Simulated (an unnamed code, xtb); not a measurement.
One start relaxed at several levels (xtb for GFN2-xTB, else the unnamed code in def2-TZVP; the unnamed code runs restricted): CH8OSi2 (intended: SMILES CO[SiH2][SiH3]), torsions set: C1-O2-Si3-Si4 = 180 deg, H5-C1-O2-Si3 = -60 deg, O2-Si3-Si4-H10 = 60 deg.

```xyz
12

C      0.2983     0.4855     2.1552
O     -0.5176     0.0597     1.0926
Si     0.4203     0.0555    -0.3633
Si    -0.8451    -0.6173    -2.0783
H      1.1726    -0.1900     2.2921
H     -0.2963     0.4458     3.0907
H      0.6290     1.5402     2.0206
H      1.5423    -0.8817    -0.2086
H      0.9624     1.3951    -0.6430
H     -1.9831     0.3005    -2.2352
H     -0.0404    -0.6176    -3.3089
H     -1.3423    -1.9755    -1.8140
```
Charge 0, spin multiplicity 1.

Bonds are judged by distance (1.2 times the sum of covalent radii, 1.32 for bridging hydrogen, 1.5 where pieces are held stiffly; atoms across a flat four-ring of two O, N, S or halogen bridges, and doubly bridged s-block atoms, are not joined).

```csv
level,first stationary point,lowering from it (kcal/mol),final structure,point group,C–O bonds (Å),O–Si bonds (Å),Si–Si bonds (Å),lowest mode (cm⁻¹),"rough cost (core-s, shared machine)"
GFN2-xTB,minimum,0.0,same bonds,Cs,1.392,1.627,2.291,40,-
PBE,minimum,0.0,same bonds,Cs,1.427,1.667,2.348,70,300
B3LYP (VWN5),minimum,0.0,same bonds,Cs,[?],[?],2.348,72,500
```

Estimate the withheld B3LYP (VWN5) entries.


- B3LYP (VWN5), C–O bonds (Å): 1.420
- B3LYP (VWN5), O–Si bonds (Å): 1.652
